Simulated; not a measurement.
A set of 12 reactions (ligand exchange), with CCSD(T)/CBS values in kJ/mol:

```tsv
reaction	ΔE
`CB(F)[SiH2][AlH2]` + H–F → `CB(F)F` + `[AlH2][SiH3]`	-172.3
`[SiH3]/C=C\[SiH2]Cl` + `FCS` → `FCS[SiH2]Cl` + `C=C[SiH3]`	-63.8
`[NH2][GeH2][O]BF` + `C#C[SeH]` → `C#C[Se]BF` + `[NH2][GeH2][OH]`	92.9
`COB(Cl)Cl` + HCl → `ClB(Cl)Cl` + CH₃OH	62.7
`[SiH3]C[SiH2]Cl` + `CCS` → `CCS[SiH2]Cl` + `C[SiH3]`	-53.7
`F[BH][GaH][F]` + H₂Se → `[F][GaH][SeH]` + `BF`	-133.9
`SS[SiH2]Cl` + `C=CN[SiH3]` → `C=CN([SiH3])[SiH2]Cl` + `SS`	6.9
`CO[B](C)[AlH2]` + `C=C=N` → `C=C=[N][AlH2]` + `CBOC`	-169.4
`O[SiH2]N[SiH](O)F` + `[OH][GeH3]` → `O[SiH2][O][GeH3]` + `N[SiH](O)F`	-55.0
`[AlH2][C@@H]1[SiH2][C@H]1[SiH3]` + `CC(C)=N` → `CC(C)=N[SiH3]` + `[AlH2][CH]1C[SiH2]1`	-11.4
`B[Se]C(C)O` + `[SH][GeH3]` → `B[S][GeH3]` + `CC(O)[SeH]`	16.3
`NBO[SiH3]` + NH₃ → `NBN` + `O[SiH3]`	31.7
```

Computed with an electronic-structure code on PBE0-D4/def2-TZVP structures; ΔE is electronic, products minus reactants. CCSD(T)/CBS adds triple-zeta CCSD(T) − MP2 to the extrapolated MP2 energy (def2 sets, frozen cores). This one scheme is used for every species. Functionals use def2-TZVPP. B3LYP here is the variant with VWN-RPA as its local correlation; programs differ in this. For Ga, Ge, Se outer-core shells are correlated without core-valence functions, which leaves a few kJ/mol of doubt a bond. Scalar relativity is left out up to krypton. Each species was taken in one conformer, which may not be the lowest.

(1) Give the mean, mean absolute and largest difference (level minus CCSD(T)/CBS, kJ/mol) for: PBE0-D4, ωB97X-V, B2PLYP, r2SCAN, B3LYP, MP2/def2-TZVPP, CCSD/def2-TZVPP, CCSD(T)/def2-TZVPP, HF/def2-QZVPP, MP2/def2-QZVPP, SCS-MP2/def2-QZVPP, HF/CBS(def2), MP2/CBS(def2), CCSD/CBS(def2). (Estimate.)

The largest T1 diagnostic in the set is 0.015, for `F[BH][GaH][F]` (customary mark 0.02).

CCSD(T)/CBS is a level of theory with its own doubt, and the functionals carry their triple-zeta basis error, so these figures describe this set and don't rank the functionals.

Results:

(1) Computed: 
```
             level  mean  mean absolute  largest
           PBE0-D4   1.4            4.0      9.4
           ωB97X-V   0.1            2.9     -7.5
            B2PLYP  -2.0            4.1    -13.5
            r2SCAN  -1.3            3.4      9.8
             B3LYP  -1.0            5.5    -15.0
    MP2/def2-TZVPP  -3.1            3.3    -14.7
   CCSD/def2-TZVPP   0.0            3.5    -10.7
CCSD(T)/def2-TZVPP   0.4            2.1     -5.7
     HF/def2-QZVPP  -5.2           12.5    -40.5
    MP2/def2-QZVPP  -3.3            3.3    -15.1
SCS-MP2/def2-QZVPP  -2.8            3.3    -13.3
      HF/CBS(def2)  -5.2           12.6    -40.6
     MP2/CBS(def2)  -3.4            3.9    -15.0
    CCSD/CBS(def2)  -0.4            1.5     -5.0
```

Wall times of runs on species here (2 to 14 atoms): PBE0-D4/def2-TZVPP single point (48 runs), 0.15 to 14 s each on 2 to 4 threads, plus one NVIDIA H100 GPU for 2 of the runs; CCSD(T)/def2-QZVPP single point (14 runs), 0.75 to 87 s each on 2 to 4 threads, plus one NVIDIA H100 GPU for 4 of the runs; PBE0-D4/def2-TZVP relaxation (48 runs), 0.65 s to 4 min each on 2 to 4 threads, plus one NVIDIA H100 GPU for 3 of the runs; PBE0-D4/def2-TZVP vibrational analysis (37 runs), 1.2 s to 4.8 min each on 2 to 4 threads, plus one NVIDIA H100 GPU for one of the runs. They ran on various AMD EPYC, Arm Neoverse and Intel Xeon processors (where recorded). Some hosts and some GPUs were shared, so the times are rough. The program was a development build.
